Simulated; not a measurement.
Input (RI-MP2/def2-QZVPP):
A basis named .json is the Basis Set Exchange file of that set.

Input:
```yaml
crystal:
  periodic: [false, false, false]
  atoms:
    - {symbol: Cd, position_ang: [0.29017189, 0.00121112, -0.04132036]}
    - {symbol: F, position_ang: [-0.94757699, 1.37515812, -1.06981703]}
    - {symbol: F, position_ang: [-0.60000641, -1.38161743, 1.29019226]}
basis:
  gaussian:
    orbitals: def2-QZVPP.json
    fitting: {mean_field: def2-universal-jkfit, correlation: def2-QZVPP-RIFIT.json}
total_charge: -1
magnetization: {spin_polarized: true, initial_magnetization: 1}
correlation: {method: mp2, electrons: outside_noble_gas}
```

End of the output:

```
integrals: 0.16 GiB planned
409 factors; integrals over basis functions are off by at most 1.4e0 eV
534 factors; integrals over basis functions are off by at most 7.1e-1 eV
mean field: 0.56 GiB planned
mean field evaluation 1: about -9955.8312 eV, gradient 9.8e0 eV
mean field evaluation 2: about -9956.5944 eV, gradient 3.9e0 eV
mean field evaluation 4: about -9956.8027 eV, gradient 9.9e-1 eV
mean field evaluation 8: about -9956.8323 eV, gradient 1.3e-6 eV
mean field -9956.83232299 eV, -365.9068388864 hartree, gradient 1.3e-6 eV, S^2 0.753500; 0 other end points of the search recorded, 0 dependent functions left out
6 core orbitals not correlated
reference -9956.83232299 eV, -365.9068388864 hartree; 14, 13 occupied and 182, 183 virtual orbitals, 534 factors
second order -28.59533225 eV of doubles, -0.00000000 eV of singles
Total energy: -9985.42765524 eV, -366.9576979640 hartree
```

The spin state was set by rule; other spins were not relaxed.
